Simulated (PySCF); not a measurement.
Species: C4H5BS.
Structure used (PBE0-D3(BJ)/def2-SVP), in Å, numbered top down from 1:
```xyz
11
C4H5BS angstrom
B      2.2287    0.1465   -0.0091
C      0.7105    0.1747   -0.0762
C     -0.1871   -0.8889   -0.0281
C     -1.5395   -0.5027   -0.1179
C     -1.6761    0.8668   -0.2363
S     -0.1726    1.6617   -0.2370
H      2.7900   -0.9187    0.1007
H      2.8739    1.1669   -0.0642
H      0.1519   -1.9217    0.0709
H     -2.3858   -1.1904   -0.0982
H     -2.6051    1.4308   -0.3225
```

Jobs on this species (11 atoms, 50 electrons) with PySCF (density fitting). Hardware of each: an Arm Neoverse V2 with one thread, on a shared host. Other jobs ran on the host; a repeat could differ by tens of per cent or more. Peak memory is the resident size of the whole Python process, interpreter and libraries included.

| level and settings | work | basis functions | SCF cycles | wall time | peak memory |
| --- | --- | --- | --- | --- | --- |
| PBE0/pcSseg-1, IEF-PCM cyclohexane | shieldings, ring-centre shieldings | 134 | ? | ? | ? |
| wB97X-D/def2-SVPD | 6 singlets by full TDDFT, polarisability, dynamic polarisability | 167 | ? | ? | ? |
| wB97X-D/def2-SVPD, IEF-PCM chloroform | 6 singlets by full TDDFT, polarisability | 167 | 14 | 15 s | 0.83 GiB |
| BHandHLYP/aug-pcX-1 (pcseg-1 on H, def2-SVPD on S) | K-edge TDA, 28 lines | 217 | 13 | 13 s | 0.89 GiB |
| PBE0-D3(BJ)/def2-SVP, grid level 1 | geometry optimisation from a GFN2-xTB start | 113 | 33 | 19 s | 0.47 GiB |
| PBE0/pcSseg-1, IEF-PCM chloroform | shieldings, ring-centre shieldings, charges and field gradients | 134 | 13 | 9.6 s | 0.71 GiB |
| wB97X-D/def2-SVPD, IEF-PCM cyclohexane | 6 singlets by full TDDFT, polarisability | 167 | 14 | 15 s | 0.83 GiB |

Fill in the missing figures.

- PBE0/pcSseg-1, IEF-PCM cyclohexane; shieldings, ring-centre shieldings: 8.4 s, 0.72 GiB, 13 SCF cycles
- wB97X-D/def2-SVPD; 6 singlets by full TDDFT, polarisability, dynamic polarisability: 18 s, 0.80 GiB, 13 SCF cycles

What do all jobs in the table cost together?

About 98 s; the longest takes about 19 % of that, and about 2.3 times as long as the shortest.
